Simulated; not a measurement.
All-electron atom: In IV in [Kr] 4d10 (the NIST ground configuration). Calculated with a radial shooting solver on a logarithmic mesh with Libxc functionals: scalar-relativistic Kohn-Sham, PBEsol, spin-unpolarised, spherical densities, point nucleus.

Normalised radial functions P(r) = r R(r), r in bohr:

| r | 3s |
|---|---|
| 0.001329 | 0.1505 |
| 0.001511 | 0.1680 |
| 0.001731 | 0.1885 |
| 0.001967 | 0.2099 |
| 0.002236 | 0.2332 |
| 0.002562 | 0.2602 |
| 0.002911 | 0.2878 |
| 0.003336 | 0.3194 |
| 0.003791 | 0.3512 |
| 0.004309 | 0.3848 |
| 0.004936 | 0.4221 |
| 0.00561 | 0.4582 |
| 0.006428 | 0.4968 |
| 0.007306 | 0.5324 |
| 0.008303 | 0.5661 |
| 0.009513 | 0.5981 |
| 0.01081 | 0.6225 |
| 0.01239 | 0.6398 |
| 0.01408 | 0.6450 |
| 0.016 | 0.6363 |
| 0.01833 | 0.6082 |
| 0.02083 | 0.5602 |
| 0.02387 | 0.4826 |
| 0.02713 | 0.3817 |
| 0.03083 | 0.2524 |
| 0.03533 | 0.0841 |
| 0.04015 | -0.1001 |
| 0.046 | -0.3160 |
| 0.05228 | -0.5269 |
| 0.05942 | -0.7299 |
| 0.06808 | -0.9148 |
| 0.07737 | -1.0360 |
| 0.08794 | -1.0816 |
| 0.1007 | -1.0229 |
| 0.1145 | -0.8516 |
| 0.1312 | -0.5427 |
| 0.1491 | -0.1464 |
| 0.1695 | 0.3208 |
| 0.1942 | 0.8422 |
| 0.2207 | 1.2956 |
| 0.2528 | 1.6718 |
| 0.2873 | 1.8781 |
| 0.3266 | 1.9180 |
| 0.3741 | 1.7856 |
| 0.4252 | 1.5329 |
| 0.4872 | 1.1891 |
| 0.5537 | 0.8559 |
| 0.6293 | 0.5618 |
| 0.721 | 0.3220 |
| 0.8195 | 0.1703 |
| 0.9388 | 0.0759 |
| 1.067 | 0.0309 |
| 1.213 | 0.0109 |
| 1.389 | 0.0030 |
| 1.579 | 0.0007 |
| 1.809 | 0.0001 |
| 2.056 | 0.0000 |
| 2.337 | 0.0000 |
| 2.677 | 0.0000 |
| 3.043 | 0.0000 |
| 3.486 | 0.0000 |
| 3.963 | 0.0000 |

3s: eigenvalue -817.59 eV, 2 radial nodes at r = 0.0375, 0.155 bohr, <r> = 0.349 bohr, 90 % of the charge inside 0.513 bohr.

Time and hardware: the calculation behind this took 0.11 s on one thread (processor not recorded).
